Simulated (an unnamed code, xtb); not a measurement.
**CH3F2GaSe: which of two structures lies lower**

Structure X: a singlet given by its coordinates. Structure Y: `C[Se][Ga]([F])[F]`, a singlet. Both are isolated molecules in the gas phase, relaxed with PBE0-D4/def2-SVP; the shapes shown needn't be the lowest conformers.

X (Å):

```yaml
atoms:
  - { symbol: C, position_ang: [0.5267, -0.2143, 1.7942] }
  - { symbol: F, position_ang: [-2.4474, 0.6603, 0.9196] }
  - { symbol: F, position_ang: [-2.0244, -2.1927, 1.3317] }
  - { symbol: Ga, position_ang: [-1.3277, -0.5944, 1.3965] }
  - { symbol: Se, position_ang: [1.2869, 0.0104, -0.0134] }
  - { symbol: H, position_ang: [0.7273, 0.6643, 2.4189] }
  - { symbol: H, position_ang: [1.0276, -1.0941, 2.2198] }
  - { symbol: H, position_ang: [0.5066, 1.2186, -0.3301] }
```

Close contacts (Å): C1–Ga4 1.93, C1–Se5 1.97, F2–Ga4 1.75, F3–Ga4 1.74, Ga4–Se5 3.03, C1–H6 1.10, C1–H7 1.10, Se5–H8 1.47.

Y (Å):

| atom | x (Å) | y (Å) | z (Å) |
| --- | --- | --- | --- |
| C | -0.2459 | 1.3369 | 1.0719 |
| F | -0.0825 | -1.4894 | 2.9758 |
| F | 0.2562 | -3.4984 | 0.8567 |
| Ga | 0.0571 | -1.8175 | 1.2660 |
| Se | -0.0318 | -0.1075 | -0.2427 |
| H | -0.3559 | 2.2554 | 0.4814 |
| H | 0.6408 | 1.4146 | 1.7111 |
| H | -1.1437 | 1.1818 | 1.6807 |

Q: Estimate which is lower in electronic energy at CCSD(T)/def2-SVP + ΔMP2/def2-TZVPP, and by roughly how much.

A: The CCSD(T)/def2-SVP + ΔMP2/def2-TZVPP calculation puts structure Y lower, by 96.1 kJ/mol.

How the difference moves with the method:

```tsv
level	geometry	E(Y) − E(X) (kJ/mol)	departure from the last row (kJ/mol)	job, with rough time for the two
PBE0-D4/def2-SVP	PBE0-D4/def2-SVP	−98.1	−2.0	optimisation, 100 s
HF/def2-SVP	PBE0-D4/def2-SVP	−108.4	−12.3	part of the CCSD(T) run
MP2/def2-SVP	PBE0-D4/def2-SVP	−98.8	−2.7	part of the CCSD(T) run
CCSD(T)/def2-SVP	PBE0-D4/def2-SVP	−97.1	−1.0	single point
CCSD(T)/def2-SVP + ΔMP2/def2-TZVPP	PBE0-D4/def2-SVP	−96.1		single point, 92 s
```

The levels shown agree on the order. The largest departure from CCSD(T)/def2-SVP + ΔMP2/def2-TZVPP is that of HF/def2-SVP, 12.3 kJ/mol. Levels run at GFN2-xTB geometries aren't shown. The last row adds to CCSD(T) the change of the MP2 difference between the two basis sets, here +1.0 kJ/mol.

With thermal terms from frequencies at re-optimised GFN2-xTB minima (ideal gas, soft modes damped towards free rotors, one conformer each, 298.15 K, 1 atm): the zero-point term adds +12.3 kJ/mol; ΔH is −83.7 and ΔG −83.6 kJ/mol.

The correlated steps freeze 21 core orbitals; the filled d shell of Ga and Se is correlated, in a basis made for valence electrons. Codes used: unnamed code, xtb 6.7.1; the last row on 2 threads of Arm Neoverse V1 on a shared host.
